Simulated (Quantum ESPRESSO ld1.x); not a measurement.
Values are calculated unless marked as measured or tabulated.
Species: the berkelium ion Bk2+. Configuration: [Rn] 5f8 6d1 (not the ground configuration). Level of theory: Dirac Kohn-Sham, PBEsol, spin-unpolarised, spherical densities, point nucleus; open shells fill j = l - 1/2 first (ld1.x of Quantum ESPRESSO 7.5).

Spin-orbit splittings of the eigenvalues, e(l+1/2) - e(l-1/2), with zeta = 2 splitting/(2l+1) and mean radii in bohr:

shell  occ.  splitting (eV)  zeta (eV)  <r> j=l-1/2  <r> j=l+1/2
2p        6            5000       3333      0.04176      0.05271
3p        6            1168      778.8       0.1271       0.1467
3d       10           229.2      91.70       0.1261       0.1318
4p        6           312.8      208.5       0.2909       0.3289
4d       10           56.32      22.53       0.3235       0.3345
4f       14           15.33      4.379       0.3190       0.3243
5p        6           78.89      52.59       0.6216       0.7019
5d       10           11.75      4.699       0.7731       0.8008
5f        8           1.548     0.4423        1.166        1.202
6p        6           12.74      8.495        1.468        1.718
6d        1          0.8504     0.3402        2.511        2.635

Timing: the run behind this took 1.2 s on one thread (processor not recorded).
